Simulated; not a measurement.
Reactions of F$_{2}$H$_{5}$NO$_{2}$Si$_{2}$, SMILES `O[SiH](F)N[SiH](O)F`.

Calculated with an electronic-structure code (gas phase, PBE0-D4/def2-TZVP geometries, no zero-point term in ΔE). CCSD(T)/CBS is the MP2 limit (def2-TZVPP, def2-QZVPP) plus CCSD(T) − MP2 in def2-TZVPP, frozen cores. This one scheme is used for every species, atoms too. Functionals use def2-TZVPP. Open shells (•) are unrestricted, without spin–orbit coupling. Spin–orbit coupling would lower the free atoms: a little for F, O, Si. For Ge outer-core shells are correlated without core-valence functions, so the limit isn't a true one: a few kJ/mol of doubt a bond, and 10 to 20 or more in all where bonds break to atoms. Scalar relativity is left out up to krypton. Each species was taken in one conformer, which may not be the lowest.

```json
{"reaction": "`O[Si@@H](F)N[Si@@H](O)F` → `[NH][SiH](O)F`• + `O[SiH]F`•", "PBE0-D4 (kJ/mol)": "518", "HF/CBS(def2) (kJ/mol)": "414", "B2PLYP (kJ/mol)": "517"}
{"reaction": "`O[Si@@H](F)N[Si@@H](O)F` + H₂ → `O[SiH2]F` + `N[SiH](O)F`", "PBE0-D4 (kJ/mol)": "65", "HF/CBS(def2) (kJ/mol)": "49", "B2PLYP (kJ/mol)": "60"}
{"reaction": "`O[Si@@H](F)N[Si@@H](O)F` + `CN[SiH2]Cl` → `CN([SiH2]Cl)[SiH](O)F` + `N[SiH](O)F`", "PBE0-D4 (kJ/mol)": "12", "HF/CBS(def2) (kJ/mol)": "22", "B2PLYP (kJ/mol)": "16"}
{"reaction": "`O[Si@@H](F)N[Si@@H](O)F` + `O[SiH2]F` → `O[SiH](F)O[SiH2]F` + `N[SiH](O)F`", "PBE0-D4 (kJ/mol)": "-47", "HF/CBS(def2) (kJ/mol)": "-70", "B2PLYP (kJ/mol)": "-54"}
{"reaction": "`O[Si@@H](F)N[Si@@H](O)F` → 2 F• + 5 H• + N• + 2 O• + 2 Si•", "PBE0-D4 (kJ/mol)": "4775", "HF/CBS(def2) (kJ/mol)": "3490", "B2PLYP (kJ/mol)": "4794"}
{"reaction": "`O[Si@@H](F)N[Si@@H](O)F` + `[SiH3][O][GeH3]` → `O[SiH](F)[O][GeH3]` + `O[SiH](F)N[SiH3]`", "PBE0-D4 (kJ/mol)": "-6", "HF/CBS(def2) (kJ/mol)": "-10", "B2PLYP (kJ/mol)": "-7"}
{"reaction": "`O[Si@@H](F)N[Si@@H](O)F` + `C[SiH](O)[SiH2]O` → `O[SiH2][SiH](O)F` + `C[Si@H](O)N[Si@@H](O)F`", "PBE0-D4 (kJ/mol)": "8", "HF/CBS(def2) (kJ/mol)": "10", "B2PLYP (kJ/mol)": "7"}
{"reaction": "`O[Si@@H](F)N[Si@@H](O)F` + `O[SiH](O)O` → `O[SiH](O)O[SiH](O)F` + `N[SiH](O)F`", "PBE0-D4 (kJ/mol)": "-51", "HF/CBS(def2) (kJ/mol)": "-68", "B2PLYP (kJ/mol)": "-57"}
{"reaction": "`O[Si@@H](F)N[Si@@H](O)F` + `C[SiH](O)O` → `C[Si@H](O)O[Si@@H](O)F` + `N[SiH](O)F`", "PBE0-D4 (kJ/mol)": "-56", "HF/CBS(def2) (kJ/mol)": "-68", "B2PLYP (kJ/mol)": "-60"}
{"reaction": "`O[Si@@H](F)N[Si@@H](O)F` + H₂S → `O[SiH](F)S` + `N[SiH](O)F`", "PBE0-D4 (kJ/mol)": "14", "HF/CBS(def2) (kJ/mol)": "26", "B2PLYP (kJ/mol)": "18"}
```

Problem. Give the CCSD(T)/CBS values in the same order. (Estimate.)

Solution. The calculation gave: 544, 68, 11, -52, 4882, -7, 7, -55, -60, 20 kJ/mol.

Largest T1 diagnostic: 0.014, for `O[SiH]F`•.

Wall-clock times of runs on species here (2 to 15 atoms): PBE0-D4/def2-TZVPP single point (21 runs), 0.05 to 14 s each on 2 to 4 threads, plus one NVIDIA H100 GPU for 5 of the runs; MP2/def2-QZVPP single point (17 runs), 4.8 to 26 s each on 2 to 4 threads, plus one NVIDIA H100 GPU for 5 of the runs; CCSD(T)/def2-TZVPP single point (21 runs), 0.1 s to 4.4 min each on 2 to 4 threads, plus one NVIDIA H100 GPU for 7 of the runs; PBE0-D4/def2-TZVP vibrational analysis (14 runs), 0.15 s to 3.2 min each on 2 to 4 threads. They ran on various AMD EPYC, Arm Neoverse and Intel Xeon processors (where recorded). Some hosts and some GPUs were shared with other jobs. The program was a development build.
